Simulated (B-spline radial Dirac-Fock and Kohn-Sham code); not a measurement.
## Es²⁺: non-radiative channels of the M4 vacancy

System: the Es²⁺ ion in the configuration 1s2 2s2 2p6 3s2 3p6 3d10 4s2 4p6 4d10 4f14 5s2 5p6 5d10 5f11 6s2 6p6.

Input file task.json (cfg lists n, l and occupation; rrms is the nuclear radius in fm):

```json
{"items": [{
  "Z": 99,
  "q": 2,
  "cfg": [[1, 0, 2], [2, 0, 2], [2, 1, 6], [3, 0, 2], [3, 1, 6], [3, 2, 10], [4, 0, 2], [4, 1, 6], [4, 2, 10], [4, 3, 14], [5, 0, 2], [5, 1, 6], [5, 2, 10], [5, 3, 11], [6, 0, 2], [6, 1, 6]],
  "A": 252,
  "rrms": 5.8505,
  "do": ["binding", "quiet", "decay"],
  "holes": ["K", "L1", "L2", "L3", "M1", "M2", "M3", "M4", "M5", "N1", "N2", "N3", "N4", "N5", "N6", "N7"]
}]}
```

Run with: `python xray_run.py task.json out`

These are calculated numbers from a radial atomic solver; the model is independent-particle radiative and Coulomb Auger rates from relativistic LDA hole-state orbitals, with Dirac-Fock energies. Kinetic energies are configuration averages from the vacuum level; the two-hole energies are estimated from single-hole states.

```csv
transition,kinetic energy (eV),width (meV),share (%)
M4-M5O4,59.13,203,4.6
M4-M5O6,207.3,175,4.0
M4-N1N4,1639.1,117,2.7
M4-N2N4,1838.9,106,2.4
M4-N1N6,–,76.2,1.7
M4-N3N4,2189.0,195,4.4
M4-N2N6,–,63.8,1.5
M4-N2N7,–,37.8,0.9
M4-N4N4,2495.3,185,4.2
M4-N4N5,2558.1,357,8.1
M4-N4N6,–,232,5.3
M4-N4N7,–,270,6.1
M4-N5N6,–,282,6.4
M4-N4O3,3275.1,47.9,1.1
M4-N4O4,3398.1,64.0,1.5
M4-N4O5,3411.2,72.7,1.7
M4-N6N6,–,280,6.4
M4-N6N7,–,797,18.1
M4-N5O4,3460.5,48.8,1.1
M4-N6O4,–,35.2,0.8
M4-N6O5,–,54.1,1.2
M4-N6O6,–,42.8,1.0
M4-N6O7,–,65.0,1.5
M4-N7O6,–,52.4,1.2
```

A dash stands for an energy that rests on an unreliable hole state.

The listed channels hold 88 % of the non-radiative rate. Summed by principal shells, of 4.40 eV in all: MNN 70.7 %, MNO 17.5 %, MMO 9.7 %, MOO 1.1 %, MNP 0.6 %, MMP 0.2 %.
